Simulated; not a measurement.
These are the eigenvalues of the occupied orbitals of an atom or ion with whole-number occupations (hartree). All-electron calculation, scalar-relativistic Kohn-Sham, OLYP, spin-polarised, spherical densities, finite nucleus; Fermi nuclear charge, rms radius of each element as measured or else 0.836 A^(1/3) + 0.57 fm. Program: a radial shooting solver on a logarithmic mesh with Libxc functionals.

1s up: -5728.729
1s down: -5728.672
2s up: -1184.134
2s down: -1184.080
2p up: -954.4138
2p down: -954.3436
3s up: -365.5898
3s down: -365.1885
3p up: -303.1701
3p down: -302.7235
3d up: -258.6824
3d down: -258.3212
4s up: -149.8247
4s down: -149.2119
4p up: -128.5488
4p down: -127.9794
4d up: -111.1953
4d down: -110.6282
4f up: -95.09614
4f down: -94.44736
5f up: -55.86227

Which element is it, and in what charge state? The configuration may be excited. Open shells, if any, are filled with parallel spins first.

Answer. Z = 103, lawrencium, charge +48: Lr48+ in [Ar] 3d10 4s2 4p5 4d10 4f9 5f1. The list shows which subshells hold electrons but not how many an open one holds; the 1s level, -5728.7 hartree, gives Z - s = 107.0 by -(Z - s)^2/2, which with screening and relativity narrows Z to a few neighbours, and the depths of the outer levels then fix element, charge and occupations together.

Run time: the run behind this took 0.22 s on one thread (processor not recorded).
